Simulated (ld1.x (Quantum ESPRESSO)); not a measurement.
# Scattering properties, PAW potential for Se

selenium (Se), PAW, made with ld1.x (Quantum ESPRESSO) 7.5 (LDA (PZ), scalar-relativistic). Core [Ar], reference 3d10 4s1.5 4p4.5. Waves: 4s (bound): rcut 1.10, rcutus 1.35 bohr; 4s channel at 3 Ry: rcut 1.10, rcutus 1.35 bohr; 4p (bound): rcut 1.20, rcutus 1.35 bohr; 4p channel at 2.4 Ry: rcut 1.20, rcutus 1.35 bohr; 3d (bound): rcut 0.80, rcutus 0.95 bohr; 3d channel at -0.2 Ry: rcut 0.80, rcutus 0.95 bohr. Local part: all-electron potential smoothed inside 1.05 bohr (lloc = -2). Core correction: Bessel-smoothed model core inside 0.65 bohr. Augmentation charge: BESSEL, radius 0.80 bohr.

The phase is arctan(r·u′/u) with u = r·R(r), unwrapped; energies in Ry, scanned from -6 to 5 Ry. A pole is an energy at which the radial function vanishes at the test radius. The pseudo phase is shifted by a multiple of π to meet the all-electron one at the reference energy, and phase errors are pseudo minus all-electron; the curves can meet again beyond the range given. Levels narrower than the energy grid can be missing from the lists of poles.

Q: For each channel, where are the poles, and over which energies does the pseudopotential scatter like the atom?

A:

```csv
channel,radius (bohr),reference energy (Ry),"poles, all-electron","poles, pseudo",unbroken range about the reference energy with phases within 0.05 rad,phase error 1 Ry above the reference energy (rad)
s,1.50,-1.32,none,none,below 1.3,-0.001
p,1.50,-0.51,none,none,the whole range,+0.002
d,1.50,-3.98,-3.68,-3.68,the whole range,+0.000
```

Phases in the d channel:

```csv
E (Ry),all-electron,pseudo
-6.00,1.247,1.247
-5.74,1.229,1.229
-5.48,1.205,1.205
-5.22,1.170,1.170
-4.96,1.116,1.116
-4.70,1.014,1.014
-4.44,0.741,0.741
-4.18,-0.392,-0.393
-3.92,-1.349,-1.349
-3.66,-1.581,-1.581
-3.40,-1.675,-1.675
-3.14,-1.728,-1.728
-2.88,-1.764,-1.764
-2.62,-1.791,-1.791
-2.36,-1.814,-1.814
-2.10,-1.834,-1.834
-1.84,-1.853,-1.853
-1.58,-1.871,-1.871
-1.32,-1.889,-1.889
-1.06,-1.907,-1.907
-0.80,-1.926,-1.926
-0.54,-1.946,-1.946
-0.28,-1.968,-1.968
-0.02,-1.992,-1.992
0.24,-2.019,-2.019
0.50,-2.048,-2.048
0.76,-2.081,-2.081
1.02,-2.119,-2.119
1.28,-2.163,-2.163
1.54,-2.215,-2.215
1.80,-2.276,-2.276
2.06,-2.349,-2.349
2.32,-2.437,-2.437
2.58,-2.544,-2.544
2.84,-2.674,-2.674
3.10,-2.829,-2.829
3.36,-3.009,-3.008
3.62,-3.205,-3.204
3.88,-3.404,-3.403
4.14,-3.593,-3.592
4.40,-3.760,-3.759
4.66,-3.902,-3.901
4.92,-4.020,-4.019
```

Cost: the run behind this took 1.5 s (wall time) on one thread (processor not recorded).
